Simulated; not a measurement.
Reactions of CH6F2Si2, SMILES `F[SiH2]C[SiH2]F`.

Calculated with an electronic-structure code (gas phase, PBE0-D4/def2-TZVP geometries, no zero-point term in ΔE). CBS: MP2 limit from def2 TZ/QZ plus the TZ coupled-cluster correction, frozen cores. This one scheme is used for every species. DFT in def2-TZVPP. For Ge outer-core shells are correlated without core-valence functions, which leaves a few kJ/mol of doubt a bond. Scalar relativity is left out up to krypton. Each species was taken in one conformer, which may not be the lowest.

```
                                                                       reaction  ωB97M-V (eV)  MP2/CBS(def2) (eV)
                                        `F[SiH2]C[SiH2]F` → `F[SiH2]C(F)[SiH3]`          2.78                3.02
                                      `F[SiH2]C[SiH2]F` → `C[SiH2]F` + `F[SiH]`          2.12                2.40
         `F[SiH2]C[SiH2]F` + `C[NH][GeH3]` → `C[N]([GeH3])[SiH2]F` + `C[SiH2]F`         -0.78               -0.82
                              `F[SiH2]C[SiH2]F` + PH₃ → `F[SiH2]P` + `C[SiH2]F`         -0.06               -0.08
              `F[SiH2]C[SiH2]F` + `CN[SiH3]` → `CN([SiH3])[SiH2]F` + `C[SiH2]F`         -0.73               -0.77
`F[SiH2]C[SiH2]F` + `CN([SiH3])[SiH3]` → `F[SiH2]N([SiH3])[SiH3]` + `CC[SiH2]F`         -1.02               -1.07
                              `F[SiH2]C[SiH2]F` + H₂S → `F[SiH2]CS` + `F[SiH3]`          0.76                0.74
                                         `F[SiH2]C[SiH2]F` → `C[SiH2][SiH](F)F`          0.11                0.16
              `F[SiH2]C[SiH2]F` + `CO[SiH2]N` → `CO[SiH2]N[SiH2]F` + `C[SiH2]F`         -0.69               -0.71
            `F[SiH2]C[SiH2]F` + `C[SiH2]C=O` → `O=C[SiH2][SiH2]F` + `CC[SiH2]F`          0.82                0.86
```

(1) Give the CCSD(T)/CBS values in the same order. (Estimate.)

Largest T1 diagnostic: 0.015, for `F[SiH]`.

## Answers

(1) The calculation gave: 2.87, 2.21, -0.79, -0.08, -0.75, -1.05, 0.75, 0.08, -0.71, 0.77 eV.

Wall times of runs on species here (3 to 14 atoms): PBE0-D4/def2-TZVPP single point (21 runs), 0.25 to 11 s each on 2 to 4 threads, plus one NVIDIA H100 GPU for 2 of the runs; PBE0-D4/def2-TZVP vibrational analysis (16 runs), 2.9 s to 3.6 min each on 2 to 4 threads, plus one NVIDIA H100 GPU for 2 of the runs. They ran on various AMD EPYC, Arm Neoverse and Intel Xeon processors (where recorded). Some hosts and some GPUs were shared with other jobs. The program was a development build.
